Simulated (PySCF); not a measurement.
Nuclear quadrupole coupling in BMe2(OEt)

BMe2(OEt), C₄H₁₁BO.
Cartesian coordinates in Å at the PBE0-D3(BJ)/def2-SVP level; atoms count from 1:
```xyz
17
C4H11BO angstrom
B      0.7381    0.5836    0.2226
C      2.1555    0.7951    0.8742
H      2.5890    1.7526    0.5366
H      2.8625   -0.0142    0.6431
H      2.0629    0.8839    1.9705
C     -0.4319    1.6369    0.3991
H     -1.3567    1.1698    0.7775
H     -0.6943    2.0940   -0.5715
H     -0.1613    2.4534    1.0835
O      0.5760   -0.5465   -0.5146
C     -0.6181   -0.9230   -1.1600
C     -1.3944   -1.9242   -0.3322
H     -1.2418   -0.0409   -1.3844
H     -0.3340   -1.3725   -2.1257
H     -2.2921   -2.2610   -0.8727
H     -0.7728   -2.8043   -0.1099
H     -1.7152   -1.4835    0.6242
```

Field gradients from the PBE0/pcSseg-1 density (PySCF, non-relativistic), principal values in atomic units, ordered |Vxx| ≤ |Vyy| ≤ |Vzz|:

```json
{"atom": "B1", "Vxx": "-0.1381", "Vyy": "-0.3071", "Vzz": "0.4452"}
{"atom": "O10", "Vxx": "-0.6017", "Vyy": "-0.9079", "Vzz": "1.5096"}
```

**Question.** Find the asymmetry η = (Vxx − Vyy)/Vzz and the couplings χ = eQV/h (234.96 MHz × Q in barn × V in au), with Q(11B) = 0.04059 b, Q(17O) = −0.0256 b.

**Answer.** 
| atom | environment | nucleus | η | χzz (MHz) | χxx (MHz) | χyy (MHz) |
| --- | --- | --- | --- | --- | --- | --- |
| B1 | boron bonded to 2 C and O | 11B | 0.38 | 4.246 | -1.317 | -2.929 |
| O10 | oxygen bonded to B and C | 17O | 0.20 | -9.08 | 3.62 | 5.46 |

The tensor is traceless: Vxx + Vyy + Vzz = 0.

**Question.** What is Vzz at O10 in SI units (1 au = 9.71736 × 10²¹ V/m²)?

**Answer.** 1.5096 au = 14.669 × 10²¹ V/m².

**Question.** And the gradient at the other heavy atoms, for which no coupling is worked out here?

**Answer.** 
```
atom                    environment  Vzz (au)     η
  C2     carbon bonded to B and 3 H    -0.147  0.44
  C6     carbon bonded to B and 3 H    -0.153  0.32
 C11  carbon bonded to C, O and 2 H     0.395  0.16
 C12     carbon bonded to C and 3 H     0.043  0.53
```

**Question.** What couplings would deuterons (Q(2H) = 0.00286 b) have in place of the hydrogens, at this geometry?

**Answer.** 
```tsv
atom	bonded to	bond length (Å)	Vzz (au)	η	χzz (kHz)
H3	C2	1.104	0.2949	0.02	198
H4	C2	1.099	0.3004	0.03	202
H5	C2	1.104	0.2954	0.02	198
H7	C6	1.103	0.2965	0.02	199
H8	C6	1.104	0.2947	0.03	198
H9	C6	1.099	0.3002	0.02	202
H13	C11	1.103	0.2747	0.08	185
H14	C11	1.102	0.2784	0.06	187
H15	C12	1.101	0.2921	0.03	196
H16	C12	1.100	0.2913	0.02	196
H17	C12	1.101	0.2910	0.03	196
```

Geometry: PBE0-D3(BJ)/def2-SVP, one conformer, isolated molecule. With a basis this small, the couplings can be 20 % off.

These values come from a run that also computed NMR shieldings. The run took 22 s of wall time (grids of density and orbitals included) on an Arm Neoverse V1 with one thread (shared host), and the process peaked at 0.89 GiB of memory.
